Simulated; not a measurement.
Reaction (formal exchange of groups at the Si–F bond): `F[SiH]1C[Se]1` + CH₄ → `C[SiH]1C[Se]1` + H–F

Calculated with an electronic-structure code (gas phase, PBE0-D4/def2-TZVP geometries, no zero-point term in ΔE). CCSD(T)/CBS is the MP2 limit (def2-TZVPP, def2-QZVPP) plus CCSD(T) − MP2 in def2-TZVPP, frozen cores. This one scheme is used for every species. DFT in def2-TZVPP. B3LYP here is the variant with VWN-RPA as its local correlation; programs differ in this. For Se outer-core shells are correlated without core-valence functions, which leaves a few kJ/mol of doubt a bond. Scalar relativity is left out up to krypton.

| level | ΔE (kJ/mol) |
| --- | --- |
| PBE0-D4 | 122.1 |
| r2SCAN | 137.2 |
| B3LYP | 142.5 |
| HF/def2-TZVPP | 149.9 |
| MP2/def2-TZVPP | 125.5 |
| SCS-MP2/def2-TZVPP | 132.1 |
| MP2/def2-QZVPP | 125.5 |
| MP2/CBS(def2) | 124.6 |

**Question.** What does CCSD(T)/CBS give? (An estimate is asked.)

**Answer.** The program gave: +126.9 kJ/mol. The listed levels differ from it by -4.8, 10.3, 15.6, 23.0, -1.4, 5.2, -1.4, -2.3 kJ/mol.

Largest T1 diagnostic among the species: 0.011.

The D4 term adds −7.0 kJ/mol with B3LYP and −4.0 kJ/mol with PBE0; it sums over pairs of atoms, weighted by their polarisabilities, and B3LYP, whose exchange is more repulsive, gets the larger term. In def2-TZVPP, CCSD(T) changes the Hartree–Fock value by −22.2 kJ/mol (the triples alone add −2.6 kJ/mol) and MP2 changes it by −24.4 kJ/mol.

CCSD(T)/CBS has its own doubt, a few kJ/mol and more with outer-core shells, so smaller differences from it don't rank the levels.

Wall-clock times of runs on species here (2 to 10 atoms): PBE0-D4/def2-TZVP vibrational analysis (3 runs), 1.2 s to 2.2 min each on 2 threads; CCSD(T)/def2-QZVPP single point (2 runs), 0.75 to 4.8 s each on 2 threads; PBE0-D4/def2-TZVP relaxation (4 runs), 0.76 to 40 s each on 2 to 4 threads; CCSD(T)/def2-TZVPP single point (4 runs), 0.25 s to 2.3 min each on 2 to 4 threads. The processor was Arm Neoverse V1 (where recorded). Some hosts were shared, so the times are rough. The program was a development build.
